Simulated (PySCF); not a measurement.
fluoromethyl(silyloxy)silane (CH7FOSi2), SMILES FC[SiH2]O[SiH3]. Heavy atoms are numbered as in [F:1][CH2:2][SiH2:3][O:4][SiH3:5]. Hydrogens are named by the atom that carries them.

Coordinates come from a B3LYP-D3(BJ)/def2-SVP optimisation. Other conformers were not sampled.

These are PBE/def2-TZVP (PySCF) values and carry that method's errors.

Atomic charges (e), one atom of each kind:

```json
[
 {"atom": "F1", "meta-Löwdin": "___", "IAO": "-0.31", "Löwdin": "0.09", "Mulliken": "-0.21"},
 {"atom": "C2 (CH2)", "meta-Löwdin": "-0.17", "IAO": "-0.27", "Löwdin": "-0.46", "Mulliken": "-0.08"},
 {"atom": "Si3 (SiH2)", "meta-Löwdin": "___", "IAO": "0.97", "Löwdin": "0.18", "Mulliken": "0.30"},
 {"atom": "O4", "meta-Löwdin": "-0.80", "IAO": "-0.85", "Löwdin": "0.00", "Mulliken": "-0.32"},
 {"atom": "Si5 (SiH3)", "meta-Löwdin": "0.69", "IAO": "0.82", "Löwdin": "0.13", "Mulliken": "0.25"},
 {"atom": "H on C2", "meta-Löwdin": "___", "IAO": "0.15", "Löwdin": "0.12", "Mulliken": "0.11"},
 {"atom": "H on Si3", "meta-Löwdin": "___", "IAO": "-0.14", "Löwdin": "-0.03", "Mulliken": "-0.03"},
 {"atom": "H on Si5", "meta-Löwdin": "-0.10", "IAO": "-0.14", "Löwdin": "-0.04", "Mulliken": "-0.03"}
]
```

Fill in the missing entries. (The exact figures need the calculation; the answer reports its results.)


- F1, meta-Löwdin: -0.30
- Si3 (SiH2), meta-Löwdin: 0.83
- H on C2, meta-Löwdin: 0.12
- H on Si3, meta-Löwdin: -0.11

Give the Mayer and Wiberg (Löwdin basis) orders of the bonds. (Estimate from the structure and the level; the computed values follow.)


```csv
bond,Mayer,Wiberg
F1–C2,0.98,1.66
C2–Si3,1.00,1.15
Si3–O4,1.15,1.58
O4–Si5,1.17,1.61
```
